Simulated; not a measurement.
`B1N=C=C[Se]1`. Charge 0, multiplicity 1.

```xyz
7

B    -0.339   -0.407    1.180
N    -1.347   -0.467    0.148
C    -0.610   -0.008   -0.736
C     0.500    0.470   -1.226
Se    1.399    0.323    0.486
H    -0.480   -0.738    2.310
H     0.877    0.827   -2.162
```

Problem. List the harmonic frequencies (cm⁻¹, unscaled) at PBE0-D4/def2-TZVP. (An estimate is asked.)

Solution. The program gave: 348, 378, 380, 514, 533, 598, 638, 708, 956, 985, 1102, 1270, 1950, 2707, 3360.

Problem. Is this a minimum?

Solution. Yes, all 15 modes are real.

Problem. Give the ideal-gas thermochemistry at 298.15 K and 1 bar (rigid rotor, harmonic oscillator; point group Cs, symmetry number 1).

Solution. Zero-point energy 98.3 kJ/mol; H(298) − E = 113.3 kJ/mol; entropy 302.8 J/(mol·K), of which translation 169.5, rotation 108.5, vibration 24.7; G(298) − E = 23.1 kJ/mol.

Problem. And at 400, 500, 600, 800 and 1000 K?

Solution. 
| T (K) | H − E (kJ/mol) | S (J/mol/K) | G − E (kJ/mol) |
| --- | --- | --- | --- |
| 400 | 122.3 | 328.4 | -9.1 |
| 500 | 132.3 | 350.8 | -43.1 |
| 600 | 143.3 | 370.8 | -79.2 |
| 800 | 167.3 | 405.2 | -156.9 |
| 1000 | 193.1 | 434.0 | -240.9 |

Problem. Rotational constants (cm⁻¹)?

Solution. 0.2755, 0.1156, 0.08145.

Wall times of runs on this molecule (7 atoms): PBE0-D4/def2-TZVP relaxation, 41 s; PBE0-D4/def2-TZVP vibrational analysis, 2.8 min. They ran on 2 threads of Arm Neoverse V2. The hosts were shared, and the program was a development build.
